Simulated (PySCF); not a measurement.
Isomers of C3H12BPSi. Method: TDDFT CAM-B3LYP/def2-SVPD, vertical, gas phase, core orbitals frozen in the response (PySCF 2.14.0, density-fitted response routines). Geometries: PBE0-D3(BJ)/def2-SVP; one conformer of each isolated species. Triplets are in the Tamm–Dancoff approximation.

A. `P(BCCC)[SiH3]`
B. `BP[SiH2]CCC`
C. `CC[C@H]([SiH3])BP`
D. `CCB(C)P[SiH3]`

Lowest singlet levels (six at most, fewer where fewer were computed) with oscillator strengths:

1. 254 nm (f 0.051); 212 nm (f 0.068); 206 nm (f 0.041); 191 nm (f 0.072); 189 nm (f 0.018); 177 nm (f 0.034); T1 3.97 eV
2. 245 nm (f 0.046); 205 nm (f 0.089); 197 nm (f 0.041); 196 nm (f 0.011); 191 nm (f 0.056); 180 nm (f 0.044); T1 4.31 eV
3. 256 nm (f 0.101); 216 nm (f 0.078); 201 nm (f 0.014); 195 nm (f 0.023); 186 nm (f 0.078); 176 nm (f 0.065); T1 3.51 eV
4. 246 nm (f 0.109); 211 nm (f 0.093); 199 nm (f 0.044); 188 nm (f 0.047); 182 nm (f 0.058); 176 nm (f 0.001); T1 3.97 eV

Question: Match each spectrum to its molecule.

Answer: 1 = A, 2 = D, 3 = B, 4 = C.
- A: S1 at 4.89 eV, HOMO→LUMO (88%); Löwdin shares by element: HOMO phosphorus 58%, boron 15%, silicon 9%, hydrogen 5% or more; LUMO boron 39%, phosphorus 18%, silicon 10%, carbon 9% or more (atoms not listed hold the other 24%); HOMO -8.47 and LUMO -0.30 eV.
- B: S1 at 4.84 eV, HOMO→LUMO (90%); Löwdin shares by element: HOMO phosphorus 58%, boron 18%, silicon 10%, hydrogen 6% or more; LUMO boron 47%, phosphorus 23%, hydrogen 17% or more; HOMO -8.40 and LUMO -0.51 eV.
- C: S1 at 5.03 eV, HOMO→LUMO (87%); Löwdin shares by element: HOMO phosphorus 62%, boron 16%, hydrogen 12% or more; LUMO boron 38%, phosphorus 18%, carbon 11% or more, silicon 10% (atoms not listed hold the other 23%); HOMO -8.52 and LUMO -0.32 eV.
- D: S1 at 5.06 eV, HOMO→LUMO (87%); Löwdin shares by element: HOMO phosphorus 58%, boron 14%, silicon 9%, hydrogen 5% or more; LUMO boron 36%, phosphorus 16%, silicon 10%, carbon 10% or more (atoms not listed hold the other 28%); HOMO -8.31 and LUMO 0.11 eV.
A and B have S1 within 0.05 eV of each other; their strongest listed levels stand at 6.49 eV (f 0.072) and 4.84 eV (f 0.101).
A and C have S1 within 0.15 eV of each other; their strongest listed levels stand at 6.49 eV (f 0.072) and 5.03 eV (f 0.109).
C and D have S1 within 0.04 eV of each other; their strongest listed levels stand at 5.03 eV (f 0.109) and 6.06 eV (f 0.089).

Run times: 4 timed runs behind this (TDDFT CAM-B3LYP/def2-SVPD; inputs of 18 atoms) took 99 s to 3.2 min of wall time each, on one thread of Arm Neoverse V1 or Intel Xeon 6975P-C. The hosts were shared with other jobs, which can slow a run.
